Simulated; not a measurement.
Computed with an electronic-structure code on PBE0-D4/def2-TZVP structures; ΔE is electronic, products minus reactants. CCSD(T)/CBS adds triple-zeta CCSD(T) − MP2 to the extrapolated MP2 energy (def2 sets, frozen cores). This one scheme is used for every species. Functionals use def2-TZVPP. HSE06 is defined as in plane-wave codes. def2 core potentials past Kr. For W outer-core shells are correlated without core-valence functions, which leaves a few kJ/mol of doubt a bond. Each species was taken in one conformer, which may not be the lowest.

Reaction (formal exchange of groups at a C–O bond): `C[N]=[W](=[N]C)([O]C)[O]C` + `B1C=C1` → `CB1C=C1` + `C[N]=[W]([OH])(=[N]C)[O]C`

`C[N]=[W](=[N]C)([O]C)[O]C`:

```xyz
21

C    -2.489    1.414   -0.106
N    -1.485    0.442    0.125
W     0.056   -0.398    0.129
N     1.321    0.651   -0.485
C     2.019    1.794   -0.946
O     0.463   -0.881    1.914
C    -0.153   -0.709    3.159
O    -0.062   -1.912   -1.003
C     0.601   -2.346   -2.157
H    -3.253    1.033   -0.793
H    -2.075    2.335   -0.534
H    -2.991    1.678    0.832
H     1.349    2.647   -1.103
H     2.792    2.096   -0.229
H     2.519    1.581   -1.898
H    -1.211   -0.447    3.052
H     0.352    0.082    3.722
H    -0.077   -1.641    3.728
H     0.816   -3.415   -2.066
H     1.543   -1.808   -2.307
H    -0.035   -2.196   -3.035
```

`B1C=C1`:

Cartesian coordinates in Å:
```
B -0.638 -0.421 -0.491
C 0.114 0.768 -0.077
C 0.440 -0.402 0.504
H -1.468 -0.969 -1.130
H 0.416 1.806 -0.045
H 1.136 -0.781 1.239
```

`CB1C=C1`:

```xyz
9

C    -0.771    1.245    0.159
B     0.028   -0.076    0.011
C     1.146   -0.977    0.342
C     0.286   -1.388   -0.608
H    -0.380    1.970   -0.564
H    -1.832    1.120   -0.066
H    -0.666    1.695    1.148
H     2.039   -1.343    0.833
H     0.149   -2.246   -1.254
```

`C[N]=[W]([OH])(=[N]C)[O]C`:

Cartesian coordinates in Å:
```
C 2.041 -0.827 -1.914
N 1.565 -0.284 -0.696
W 0.547 0.442 0.533
O 1.447 1.969 1.261
N -0.965 0.996 -0.157
C -1.965 1.313 -1.110
O 0.153 -0.864 1.842
C -1.018 -1.410 2.382
H 2.212 -1.906 -1.821
H 1.335 -0.665 -2.737
H 2.993 -0.364 -2.195
H 2.387 2.082 1.115
H -2.921 0.857 -0.830
H -2.120 2.397 -1.162
H -1.703 0.957 -2.113
H -1.898 -0.813 2.121
H -1.160 -2.431 2.010
H -0.928 -1.448 3.472
```

```json
{"level": "LDA (SPW92)", "ΔE (kcal/mol)": "-23.8", "difference from CCSD(T)/CBS": "-0.8"}
{"level": "CAM-B3LYP-D4", "ΔE (kcal/mol)": "-21.5", "difference from CCSD(T)/CBS": "1.5"}
{"level": "HSE06", "ΔE (kcal/mol)": "-23.8", "difference from CCSD(T)/CBS": "-0.8"}
{"level": "BHLYP", "ΔE (kcal/mol)": "-21.9", "difference from CCSD(T)/CBS": "1.1"}
{"level": "CCSD/def2-SVP", "ΔE (kcal/mol)": "-19.4", "difference from CCSD(T)/CBS": "3.6"}
{"level": "CCSD(T)/def2-SVP", "ΔE (kcal/mol)": "-19.0", "difference from CCSD(T)/CBS": "4.0"}
{"level": "HF/def2-TZVPP", "ΔE (kcal/mol)": "-20.4", "difference from CCSD(T)/CBS": "2.6"}
{"level": "SCS-MP2/def2-TZVPP", "ΔE (kcal/mol)": "-21.9", "difference from CCSD(T)/CBS": "1.1"}
{"level": "CCSD(T)/def2-TZVPP", "ΔE (kcal/mol)": "-22.3", "difference from CCSD(T)/CBS": "0.7"}
{"level": "MP2/CBS(def2)", "ΔE (kcal/mol)": "-24.0", "difference from CCSD(T)/CBS": "-1.0"}
{"level": "CCSD(T)/CBS", "ΔE (kcal/mol)": "-23.0", "difference from CCSD(T)/CBS": "0"}
```

Largest T1 diagnostic among the species: 0.018.

At CCSD(T), def2-SVP lies +4.0 kcal/mol from the extrapolated value and def2-TZVPP +0.7 kcal/mol. In def2-TZVPP, CCSD(T) changes the Hartree–Fock value by −1.9 kcal/mol (the triples alone add +0.2 kcal/mol) and MP2 changes it by −2.9 kcal/mol. Leaving LDA and LC-ωPBE aside and taking each functional with its dispersion term where it has one, the values, not all of them listed here, spread over 2.8 kcal/mol, from PBE-QIDH to BLYP-D4.

CCSD(T)/CBS has its own doubt, a few kJ/mol and more with outer-core shells, so smaller differences from it don't rank the levels.

Wall times of runs on species here (6 to 21 atoms): BLYP-D4/def2-TZVPP single point (4 runs), 0.7 to 12 s each on 2 to 4 threads, plus one NVIDIA H100 GPU for 2 of the runs; CCSD(T)/def2-SVP single point (4 runs), 0.35 to 9 s each on 2 to 4 threads, plus one NVIDIA H100 GPU for 2 of the runs; CAM-B3LYP-D4/def2-TZVPP single point (4 runs), 0.95 to 13 s each on 2 to 4 threads, plus one NVIDIA H100 GPU for 2 of the runs; B3LYP-D4/def2-TZVPP single point (4 runs), 1.2 to 37 s each on 2 to 4 threads, plus one NVIDIA H100 GPU for 2 of the runs; CCSD(T)/def2-TZVPP single point (4 runs), 2.7 to 78 s each on 2 to 4 threads, plus one NVIDIA H100 GPU for 2 of the runs; PBE0-D4/def2-TZVP vibrational analysis (2 runs), 16 to 82 s each on 2 threads. They ran on various AMD EPYC, Arm Neoverse and Intel Xeon processors. The hosts and some GPUs were shared with other jobs. The program was a development build.
